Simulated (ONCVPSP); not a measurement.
**Pseudopotential generation for polonium: ONCV, LDA (Perdew-Wang 92), scalar-relativistic.**

- Element: polonium (Po)
- Generator: ONCVPSP 4.0.1
- Type: optimised norm-conserving Vanderbilt (ONCV)
- Functional: LDA (Perdew-Wang 92)
- Relativity: scalar-relativistic
- Frozen core: [Kr] 4d10 4f14 5s2
- Valence charge: 22
- Reference configuration: 5p6 5d10 6s1.5 6p4.5
- Partial waves: 6s: rc 1.50 bohr, ncon 3, nbas 7, qcut 3.6 1/bohr, 2 projectors, debl 0.7 Ha; 5p+6p: rc 1.20 bohr, ncon 4, nbas 8, qcut 10.7 1/bohr, 2 projectors; 5d: rc 1.50 bohr, ncon 5, nbas 10, qcut 9.2 1/bohr, 1 projector
- Local potential: polynomial inside 0.95 bohr (lpopt 4, dvloc0 -1 Ha)
- Core correction: polynomial model core, fcfact 0.4

Poles of the logarithmic derivatives, all-electron (AE) and pseudo (PS). s: poles at no energy (AE) and no energy (PS) Ha. p: poles at -1.8 (AE) and -1.8 (PS) Ha. d: poles at -0.1 (AE) and -0.1 (PS) Ha. Test radii: s 1.53, p 1.22, d 1.53 bohr.

- Cutoffs needed: 46 Ha and 73 Ha (the cutoffs (Ha) at which the residual kinetic energy of the hardest occupied pseudo-wave falls to 1 and 0.1 mHa per electron)
- Ghost test: ghosts flagged at negative energy: s at -152.4 eV; GHOST(+) flagged for s at 226.2 eV; a true bound ghost makes a file unfit for plane-wave use
- Largest excitation error: -272 meV (all-electron minus pseudo) for 5p5 5d10 6s2 6p4, out of 4 test configurations
- rms error of d²Exc/dni dnj: 3.95 mHa without and 0.46 mHa with the model core

Run time: the ONCVPSP run behind this took 3.5 s (wall time) on one thread (processor not recorded).
